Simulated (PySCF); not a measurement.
CH3ClF2OSi, SMILES OC[Si](F)(F)Cl.

Coordinates come from a B3LYP-D3(BJ)/def2-SVP optimisation. The structure was generated by enumeration, and PubChem lists no compound with its InChIKey, so it may never have been made. Other conformers were not sampled.

Two levels are set side by side: TDA-PBE/def2-SVPD (PySCF) and TDA-ωB97X/def2-SVPD (PySCF). Vertical, same geometry. The lowest singlet is HOMO→LUMO 98 % with PBE and HOMO→LUMO 47 %, HOMO→LUMO+1 41 % with the other functional; states are paired by order. Differences are taken from unrounded values.

```
quantity                              TDA-ωB97X  TDA-PBE  TDA-PBE minus TDA-ωB97X
------------------------------------  ---------  -------  -----------------------
lowest singlet excitation (eV)             7.32     5.97                    -1.36
lowest triplet excitation (TDA) (eV)       6.86     5.71                    -1.15
```

Functionals without exact exchange tend to place singlet excitations lower, as here. Differences between two approximate levels are no errors against the true value.

Rough cost on one machine, each run with all the roots and properties that it gave: TDA-ωB97X against TDA-PBE about 5 times.
